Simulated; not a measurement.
Cn8+, configuration [Rn] 5f13 6d5 (not the ground configuration). Method: scalar-relativistic Kohn-Sham, PBE, spin-polarised, spherical densities, finite nucleus; open shells are filled with parallel spins first (spin-orbit coupling, left out, can overturn this in heavy ions); Fermi nuclear charge, rms radius 6.07 fm (estimated from 0.836 A^(1/3) + 0.57 fm); computed with a radial shooting solver on a logarithmic mesh with Libxc functionals.

Normalised radial functions P(r) = r R(r), r in bohr:

r	6s down	5f up	6d up
0.001247	0.1706	0.0000	0.0001
0.001921	0.1951	0.0000	0.0002
0.002982	0.2056	0.0000	0.0006
0.00463	0.1839	0.0000	0.0018
0.00719	0.1073	0.0002	0.0055
0.01107	-0.0345	0.0009	0.0156
0.0172	-0.2115	0.0039	0.0423
0.0267	-0.2850	0.0168	0.1020
0.04113	-0.0735	0.0623	0.1995
0.06386	0.3313	0.1983	0.2750
0.09915	0.2464	0.4817	0.1420
0.154	-0.4554	0.7632	-0.2448
0.2371	-0.1688	0.5057	-0.3032
0.3682	0.7634	-0.5480	0.3320
0.5717	-0.3382	-1.3322	0.4046
0.8806	-1.3037	-0.9859	-0.5665
1.367	-0.5727	-0.3169	-1.0021
2.123	-0.0589	-0.0368	-0.4514
3.297	-0.0009	-0.0009	-0.0536

6s down: eigenvalue -252.13 eV, 5 radial nodes at r = 0.0101, 0.0446, 0.117, 0.253, 0.525 bohr, <r> = 0.908 bohr, 90 % of the charge inside 1.27 bohr. 5f up: eigenvalue -194.80 eV, 1 radial node at r = 0.300 bohr, <r> = 0.696 bohr, 90 % of the charge inside 1.04 bohr. 6d up: eigenvalue -114.52 eV, 3 radial nodes at r = 0.118, 0.301, 0.699 bohr, <r> = 1.39 bohr, 90 % of the charge inside 1.97 bohr.

The run behind this took 0.35 s (wall time) on one thread (processor not recorded).
